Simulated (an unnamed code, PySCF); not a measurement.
C₂H₁₂N₂Si₂, SMILES [SiH3]N(C)[Si@@H](C)N. Atoms are numbered in the order given.

```xyz
18

C      0.5697    -1.4944    -1.4020
N      0.5056    -0.2695    -0.6106
Si     1.9380     0.4453     0.0874
Si    -1.0359     0.4281    -0.2010
C     -1.9226    -0.4619     1.1890
N     -0.6596     2.0239     0.3609
H      1.5126    -1.5598    -1.9685
H     -0.2524    -1.5223    -2.1387
H      0.4916    -2.4089    -0.7844
H      1.8823     0.5519     1.5760
H      3.0697    -0.4683    -0.2651
H      2.2683     1.7953    -0.4609
H     -1.8858     0.3777    -1.4347
H     -1.3231    -0.4280     2.1134
H     -2.9101    -0.0169     1.3946
H     -2.0803    -1.5211     0.9284
H     -0.3665     2.7642    -0.2667
H     -1.0787     2.3942     1.2060
```
Charge 0, spin multiplicity 1.

The structure is a stationary point at ωB97X-D3(BJ)/def2-SVP. The structure was generated by enumeration; whether it is a known compound was not checked. The values are those of a single conformer.

Two levels are set side by side: PBE-D3(BJ)/def2-SVP (unnamed code) and ωB97X-D3(BJ)/def2-SVP (PySCF). Each level has its own optimised geometry; the coordinates shown are those of the second. Frequencies come from the Hessian of PySCF at each geometry. Differences are taken from unrounded values.

| quantity | ωB97X-D3(BJ) | PBE-D3(BJ) | PBE-D3(BJ) minus ωB97X-D3(BJ) |
|---|---|---|---|
| mean bond length (Å) | 1.364 | 1.374 | 0.010 |
| bond C1–N2 (Å) | 1.460 | 1.462 | 0.003 |
| bond N2–Si3 (Å) | 1.746 | 1.764 | 0.018 |
| bond N2–Si4 (Å) | 1.741 | 1.756 | 0.015 |
| bond Si4–C5 (Å) | 1.874 | 1.884 | 0.010 |
| bond Si4–N6 (Å) | 1.733 | 1.745 | 0.012 |
| bond C1–H7 (Å) | 1.102 | 1.110 | 0.008 |
| bond C1–H8 (Å) | 1.104 | 1.113 | 0.009 |
| bond C1–H9 (Å) | 1.106 | 1.115 | 0.009 |
| bond Si3–H10 (Å) | 1.493 | 1.507 | 0.013 |
| bond Si3–H11 (Å) | 1.496 | 1.510 | 0.013 |
| bond Si3–H12 (Å) | 1.494 | 1.508 | 0.014 |
| bond Si4–H13 (Å) | 1.499 | 1.513 | 0.014 |
| bond C5–H14 (Å) | 1.102 | 1.109 | 0.007 |
| bond C5–H15 (Å) | 1.102 | 1.110 | 0.007 |
| bond C5–H16 (Å) | 1.102 | 1.109 | 0.007 |
| bond N6–H17 (Å) | 1.014 | 1.022 | 0.008 |
| highest harmonic wavenumber (cm⁻¹) | 3728 | 3601 | -127 |
| mean harmonic wavenumber (cm⁻¹) | 1307 | 1254 | -53 |
| zero-point energy (kcal/mol) | 89.67 | 86.04 | -3.63 |

GGA bonds tend to be longer and softer than those of functionals with exact exchange. Differences between two approximate levels are no errors against the true value.
